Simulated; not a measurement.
Reaction (ligand exchange at a B–O bond): `BO[Si](O)(O)O` + `S[CH2][GeH3]` → `BS[CH2][GeH3]` + `O[Si](O)(O)O`

Isolated molecules relaxed with PBE0-D4/def2-TZVP; ΔE leaves out vibrations. CCSD(T)/CBS adds triple-zeta CCSD(T) − MP2 to the extrapolated MP2 energy (def2 sets, frozen cores). This one scheme is used for every species. Functionals use def2-TZVPP. For Ge outer-core shells are correlated without core-valence functions, which leaves a few kJ/mol of doubt a bond. Scalar relativity is left out up to krypton. Each species was taken in one conformer, which may not be the lowest.

```tsv
level	ΔE (kJ/mol)
PBE0-D4	14.2
ωB97X-V	23.6
ωB97M-V	23.1
r2SCAN	15.6
MP2/def2-TZVPP	17.6
SCS-MP2/def2-TZVPP	24.5
SCS-MP2/def2-QZVPP	24.6
CCSD/CBS(def2)	24.0
```

Question: What does CCSD(T)/CBS give? (Estimate.)

Answer: the program gave: +19.9 kJ/mol. The listed levels differ from it by -5.7, 3.7, 3.2, -4.3, -2.3, 4.6, 4.7, 4.1 kJ/mol.

Largest T1 diagnostic among the species: 0.013.

From PBE to PBE0 (25 % exact exchange), in def2-TZVPP and without D4, ΔE moves by +4.3 kJ/mol. In def2-TZVPP, CCSD(T) changes the Hartree–Fock value by −22.3 kJ/mol (the triples alone add −4.1 kJ/mol) and MP2 changes it by −25.7 kJ/mol.

CCSD(T)/CBS has its own doubt, a few kJ/mol and more with outer-core shells, so smaller differences from it don't rank the levels.

Wall-clock times of runs on species here (9 to 11 atoms): PBE0-D4/def2-TZVPP single point (4 runs), 3 to 5 s each; PBE0-D4/def2-TZVP vibrational analysis (3 runs), 2.3 to 4.1 min each. They ran on 2 to 4 threads of Arm Neoverse V1 or Arm Neoverse V2 (where recorded). Some hosts were shared with other jobs. The program was a development build.
